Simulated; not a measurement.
# What each rung costs, and what it gives

The pair of F⁻ (SMILES [F-], atom 1) and CH$_{6}$OSi (SMILES CO[SiH3], atoms 2–10), both closed shells, in one local arrangement (a lower one may exist), relaxed at PBE0-D4/def2-TZVPD:

F1  (0.217, -0.701, -1.446)
C2  (-1.172, 0.978, 0.002)
O3  (-0.148, 0.386, 0.733)
Si4  (0.966, -0.762, 0.121)
H5  (-0.803, 1.550, -0.860)
H6  (-1.716, 1.669, 0.663)
H7  (-1.892, 0.247, -0.391)
H8  (1.600, -0.778, 1.548)
H9  (2.274, -0.335, -0.529)
H10  (0.675, -2.255, 0.160)
(Å)

Interaction energies are counterpoise-corrected; the time is that of the whole pair.

Computed with an electronic-structure code (basis: as named in each row); correlated methods freeze the cores. B3LYP uses VWN-RPA correlation. Extrapolation: Hartree–Fock as exp(−7.88 √X), correlation as X^−2.97.

Times are rough, for one single point on 4 threads of a shared host (Intel Xeon Platinum 8488C).

The estimate by CCSD(T) at an estimated basis limit (MP2 extrapolated from triple and quadruple zeta, plus CCSD(T) − MP2 in triple zeta) is -76.11 kcal/mol.

```tsv
method	basis	time (s)	interaction energy (kcal/mol)	method less estimate
HF	STO-3G	under 1	-46.44	29.67
PBE-D4	STO-3G	under 1	-36.85	39.26
SPW92	def2-SVP	under 1	-81.52	-5.41
B3LYP-D4	6-31G	under 1	-57.77	18.34
PBE-D4	def2-SVP	under 1	-72.78	3.33
PBE0-D4	def2-SVP	under 1	-79.20	-3.09
PBE-D4	def2-TZVPPD	2	-68.90	7.21
revPBE-D4	def2-TZVPPD	2	-67.74	8.37
wB97M-V	def2-SVP	2	-79.64	-3.53
CCSD(T)	def2-SVP	2	-73.40	2.71
BLYP-D4	def2-TZVPPD	2	-65.76	10.35
HSE06-D4	def2-TZVPPD	2	-74.84	1.27
PBE0-D4	def2-TZVPPD	2	-74.92	1.19
B3LYP-D4	def2-TZVPPD	2	-71.52	4.59
r2SCAN-D4	def2-TZVPPD	3	-76.01	0.10
B2PLYP	def2-TZVPPD	4	-70.83	5.28
B97M-V	def2-TZVPPD	5	-77.87	-1.76
wB97M-V	def2-TZVPPD	6	-75.48	0.63
wB97X-V	def2-TZVPPD	6	-74.53	1.58
MP2	def2-QZVPPD	18	-74.54	1.58
CCSD(T)	def2-TZVPPD	93	-72.99	3.12
```

The T1 diagnostic stays at or below 0.025.
